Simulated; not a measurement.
InMe3 adduct: binding per atom (eV) at several levels, gas phase, relaxed structures. Core potentials for In in the def2 sets, no spin–orbit coupling. Binding counts from free atoms in the multiplicity of their measured ground term, without zero-point energy. The structures are stationary points that may keep the symmetry of their start.

```
                 species    state         geometry  HF/STO-3G  PBE-D4/def2-SVP  PBE-D4/def2-TZVP  r2SCAN-D4/def2-TZVP  PBE0-D4/def2-TZVP  r2SCAN0-D4/def2-TZVP
 In(NHMe2)Me3 (C5H16InN)  singlet  PBE-D4/def2-SVP       3.62             3.76              3.74                 3.69               3.70                  3.66
In(NH2tBu)Me3 (C7H20InN)  singlet  PBE-D4/def2-SVP       3.72             3.90              3.88                 3.83               3.84                  3.79
```

Estimate the rows for In(H2S)Me3 (C3H11InS) (singlet, r2SCAN-D4/def2-SVP geometry).


```tsv
species	state	geometry	HF/STO-3G	PBE-D4/def2-SVP	PBE-D4/def2-TZVP	r2SCAN-D4/def2-TZVP	PBE0-D4/def2-TZVP	r2SCAN0-D4/def2-TZVP
In(H2S)Me3 (C3H11InS)	singlet	r2SCAN-D4/def2-SVP	3.51	3.45	3.45	3.42	3.42	3.40
```

Timing: 30 timed runs behind this (inputs of 16 to 29 atoms) took 0.81 to 58 s of wall time each (median 4.8 s), on 2 threads of AMD EPYC 7R13, plus one NVIDIA H100 GPU for 20 of the runs. The hosts and some GPUs were shared with other jobs. The program was a development build.
